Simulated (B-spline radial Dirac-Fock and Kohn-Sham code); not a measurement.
No²⁵⁺: scattering cross sections and density moments

System: No²⁵⁺, 1s2 2s2 2p6 3s2 3p6 3d10 4s2 4p6 4d10 4f14 5s2 5p6 5d9.

Calculated with an atomic code on a B-spline grid, using Dirac-Fock densities.

- Sum of ⟨r⟩: 22.49 bohr
- Sum of ⟨r²⟩: 10.76 bohr²
- Sum of ⟨1/r⟩: 933.74 per bohr
- Langevin diamagnetic susceptibility: -8.52 × 10⁻⁶ cm³/mol
- Lamb shielding (α²/3)Σ⟨1/r⟩: 16570 ppm

Coherent scattering is the Thomson cross section weighted by f₀², without anomalous dispersion; incoherent scattering is Klein-Nishina weighted by S. The Lamb formula is the non-relativistic shielding expression. Electron correlation is left out. A dash stands where the photon energy is too low for the impulse approximation behind that column.

```
hν (keV)  coherent (b)  incoherent (b)  incoherent per electron (b)
       1          3918               –                            –
       5          3383           2.783                       0.0361
 17.4793          1473           13.36                        0.174
      20          1274           14.97                        0.194
      30         772.5           19.74                        0.256
     200         39.29           27.56                        0.358
     500         7.462           21.31                        0.277
    1000         2.006           15.96                        0.207
```

Incoherent scattering overtakes coherent scattering between 200 and 500 keV.
